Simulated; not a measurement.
Sm III, configuration [Xe] 4f6.

All-electron calculation, scalar-relativistic Kohn-Sham, PBE, spin-polarised, spherical densities, point nucleus; open shells are filled with parallel spins first (spin-orbit coupling, left out, can overturn this in heavy ions). Program: a radial shooting solver on a logarithmic mesh with Libxc functionals.

Energy parts (hartree):
total: -10426.8105
kinetic: 11146.4829
electron-nucleus: -25356.3603
Hartree: 4018.3154
exchange-correlation: -235.2485

Orbitals (lengths in bohr, moments of r in powers of bohr; <r^-3> diverges for s and p1/2; r(max) is where P^2 peaks):
| orbital | occ. | eigenvalue (hartree) | r(max) | <r> | <r^-3> |
|---|---|---|---|---|---|
| 1s up | 1 | -1715.925 | 0.01449 | 0.02274 | - |
| 1s down | 1 | -1715.925 | 0.01449 | 0.02274 | - |
| 2s up | 1 | -280.7747 | 0.08214 | 0.09700 | - |
| 2s down | 1 | -280.7739 | 0.08214 | 0.09700 | - |
| 2p up | 3 | -250.4947 | 0.06635 | 0.08547 | 10170 |
| 2p down | 3 | -250.4941 | 0.06635 | 0.08547 | 10170 |
| 3s up | 1 | -61.89591 | 0.2337 | 0.2550 | - |
| 3s down | 1 | -61.82804 | 0.2336 | 0.2548 | - |
| 3p up | 3 | -52.43147 | 0.2291 | 0.2534 | 2100 |
| 3p down | 3 | -52.36395 | 0.2290 | 0.2532 | 2105 |
| 3d up | 5 | -39.61820 | 0.1878 | 0.2311 | 285.1 |
| 3d down | 5 | -39.56631 | 0.1877 | 0.2308 | 285.7 |
| 4s up | 1 | -12.73759 | 0.5395 | 0.5794 | - |
| 4s down | 1 | -12.56602 | 0.5393 | 0.5792 | - |
| 4p up | 3 | -9.62946 | 0.5632 | 0.6136 | 462.1 |
| 4p down | 3 | -9.45769 | 0.5628 | 0.6134 | 462.0 |
| 4d up | 5 | -5.27067 | 0.5879 | 0.6711 | 51.99 |
| 4d down | 5 | -5.09888 | 0.5873 | 0.6716 | 51.92 |
| 4f up | 6 | -0.62502 | 0.6140 | 0.9746 | 6.266 |
| 4f down | 0 | -0.47670 | 0.6166 | 1.054 | 5.868 |
| 5s up | 1 | -2.11701 | 1.257 | 1.401 | - |
| 5s down | 1 | -2.01616 | 1.271 | 1.423 | - |
| 5p up | 3 | -1.36936 | 1.426 | 1.635 | 62.70 |
| 5p down | 3 | -1.29350 | 1.449 | 1.671 | 58.44 |
| 5d up | 0 | -0.51258 | 2.001 | 2.511 | 3.239 |
| 5d down | 0 | -0.47902 | 2.075 | 2.607 | 2.840 |
| 6s up | 0 | -0.51302 | 3.213 | 3.537 | - |
| 6s down | 0 | -0.49258 | 3.267 | 3.590 | - |

The highest occupied level is 4f up at -17.008 eV. Summed over all electrons, <r^2> = 40.57 bohr^2, which gives a Langevin (diamagnetic) susceptibility term of -32.1 x 10^-6 cm^3/mol. The density falls to 0.001 e/bohr^3 at r = 3.52 bohr. Spin moment in Bohr magnetons: 6. For comparison, the ionisation energy in NIST's Atomic Spectra Database is 23.6 eV (semi-empirical). In exact Kohn-Sham theory the highest level is minus the ionisation energy, but local and semilocal functionals leave it too shallow, through self-interaction and a potential that decays too fast; potentials with the right tail come closer.

Cost: the run behind this needed 0.23 s on one thread (processor not recorded).
